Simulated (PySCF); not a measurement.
Core levels of SMILES FCC=[Te], C₂H₃FTe

Mapped SMILES: `[F:1][CH2:2][CH:3]=[Te:4]`. Each H is labelled by its parent atom.

[PySCF 2.14.0: core levels; PBE0/pcJ-1 (dyall-v2z on Te), no solvent, Gaussian nuclear model, PBE0-D3(BJ)/def2-SVP geometry]

Spinor energies are not binding energies: they lack relaxation and carry the functional's self-interaction error, while the splittings of deep shells compare well with spectra.

(1) List the spinor energies −ε of Te4 between 25 eV and 9 keV with their spin–orbit splittings (2c X2C, spin–orbit coupling included (SNSO)).

(2) What binding energies does ΔSCF with one localised hole give?

## Answers

(1) 
```
shell  −ε (eV)  splitting (eV)
   2s   4879.7                
2p1/2   4568.4          273.99
2p3/2   4294.5                
   3s    981.2                
3p1/2    853.0           51.62
3p3/2    801.4                
3d3/2    576.1           10.64
3d5/2    565.5                
   4s   170.85                
4p1/2   126.25            9.85
4p3/2   116.40                
4d3/2    44.83            1.51
4d5/2    43.32
```

(2) 
| atom | line | binding energy (eV) | −ε less binding energy (eV) | partner line (eV) |
| --- | --- | --- | --- | --- |
| Te4 | 3d5/2 | 577.20 | -11.75 | 3d3/2 587.84 |

−ε falls short of the binding energy where the functional's self-interaction lifts the orbital by more than relaxation lowers the ion. The partner line adds the orbital splitting. Absolute values are off by a few eV, shifts between compounds are better.

Timing: the PySCF run behind this (7 atoms in its input) took 76 s on one thread of Arm Neoverse V2, with a peak memory of 1 GiB. The host was shared, so the time is rough.
